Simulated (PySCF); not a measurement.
The aim was a calculation of C3H7O, doublet, geometry from GFN2-xTB with MP2/STO-3G (PySCF).

PySCF was given this input:
```python
from pyscf import gto, scf, mp

mol = gto.M(
    atom='''
C 
C  1 1.473571
C  2 1.550016 1 110.786492
O  2 1.409103 1 113.199279 3 125.122283
H  1 1.072201 2 120.816556 4 10.496953
H  1 1.071079 5 119.232529 2 -178.231109
H  2 1.101765 4 104.510987 1 -119.989178
H  3 1.086841 2 109.403484 7 -60.110652
H  3 1.088324 8 109.025047 2 120.311326
H  3 1.085572 8 109.360545 9 119.031448
H  4 0.963984 2 108.552522 7 -174.765075
''',
    basis='sto-3g',
    spin=2,
    verbose=4,
)

mf = scf.UHF(mol)
mf.kernel()

pt = mp.MP2(mf)
pt.kernel()
print('E(MP2) = %.10f' % pt.e_tot)
```

Output, abridged:

```
Traceback (most recent call last):
  File "input.py", line 3, in <module>
  File "site-packages/pyscf/gto/mole.py", line 119, in M
  File "site-packages/pyscf/gto/mole.py", line 2604, in build
  File "site-packages/pyscf/gto/mole.py", line 2392, in nelec
RuntimeError: Electron number 33 and spin 2 are not consistent
Note mol.spin = 2S = Nalpha - Nbeta, not 2S+1
```

### Question
What went wrong, and how is it mended?

### Answer
spin was given the multiplicity 2S+1, but PySCF reads 2S. The program stops before any SCF cycle: `RuntimeError: Electron number 33 and spin 2 are not consistent`. Mend: spin=1.
```diff
     basis='sto-3g',
-    spin=2,
+    spin=1,
 )
```
The mended run converges to -190.23699 Eh.
